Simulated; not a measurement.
Species: Cm0.5+. Configuration: [Rn] 5f7 6d1 7s1.5 (fractional occupations, a model configuration). All-electron calculation, Dirac Kohn-Sham, PBE, spin-unpolarised, spherical densities, point nucleus; open shells fill j = l - 1/2 first. Program: a radial shooting solver on a logarithmic mesh with Libxc functionals.

Unscreened Slater integrals over Kohn-Sham orbitals (eV). Large and small components are both included. Empty in this configuration: 6d5/2.

\begin{tabular}{lr}
integral & value \\ \hline
F0(6d3/2,6d3/2) & 8.5595 \\
F2(6d3/2,6d3/2) & 4.3514 \\
F0(6d3/2,7s1/2) & 7.3102 \\
G2(6d3/2,7s1/2) & 2.8546 \\
F0(6d3/2,5f7/2) & 10.850 \\
F2(6d3/2,5f7/2) & 3.4008 \\
G3(6d3/2,5f7/2) & 1.5217 \\
G5(6d3/2,5f7/2) & 1.1245 \\
F0(6d3/2,5f5/2) & 10.901 \\
F2(6d3/2,5f5/2) & 3.3177 \\
G1(6d3/2,5f5/2) & 1.9615 \\
G3(6d3/2,5f5/2) & 1.4204 \\
F0(6d3/2,6d5/2) & 8.2553 \\
F2(6d3/2,6d5/2) & 4.1745 \\
G2(6d3/2,6d5/2) & 4.1628 \\
G4(6d3/2,6d5/2) & 2.7040 \\
F0(7s1/2,7s1/2) & 6.6459 \\
F0(7s1/2,5f7/2) & 8.4027 \\
G3(7s1/2,5f7/2) & 0.51296 \\
F0(7s1/2,5f5/2) & 8.4266 \\
G3(7s1/2,5f5/2) & 0.47538 \\
F0(7s1/2,6d5/2) & 7.1386 \\
G2(7s1/2,6d5/2) & 3.0119 \\
F0(5f7/2,5f7/2) & 19.806 \\
F2(5f7/2,5f7/2) & 9.6788 \\
F4(5f7/2,5f7/2) & 6.2679 \\
F6(5f7/2,5f7/2) & 4.5835 \\
F0(5f7/2,5f5/2) & 20.117 \\
F2(5f7/2,5f5/2) & 9.8463 \\
F4(5f7/2,5f5/2) & 6.3822 \\
G2(5f7/2,5f5/2) & 9.8328 \\
G4(5f7/2,5f5/2) & 6.3752 \\
G6(5f7/2,5f5/2) & 4.6646 \\
F0(5f7/2,6d5/2) & 10.225 \\
F2(5f7/2,6d5/2) & 3.0064 \\
F4(5f7/2,6d5/2) & 1.5445 \\
G1(5f7/2,6d5/2) & 1.7657 \\
G3(5f7/2,6d5/2) & 1.2718 \\
G5(5f7/2,6d5/2) & 0.94308 \\
F0(5f5/2,5f5/2) & 20.440 \\
F2(5f5/2,5f5/2) & 10.029 \\
F4(5f5/2,5f5/2) & 6.5087 \\
F0(5f5/2,6d5/2) & 10.267 \\
F2(5f5/2,6d5/2) & 2.9257 \\
F4(5f5/2,6d5/2) & 1.4800 \\
G1(5f5/2,6d5/2) & 1.6069 \\
G3(5f5/2,6d5/2) & 1.1803 \\
G5(5f5/2,6d5/2) & 0.88120 \\
F0(6d5/2,6d5/2) & 7.9822 \\
F2(6d5/2,6d5/2) & 4.0381 \\
F4(6d5/2,6d5/2) & 2.6183 \\
\end{tabular}

Cost: the run behind this took 0.23 s of wall time on one thread (processor not recorded).
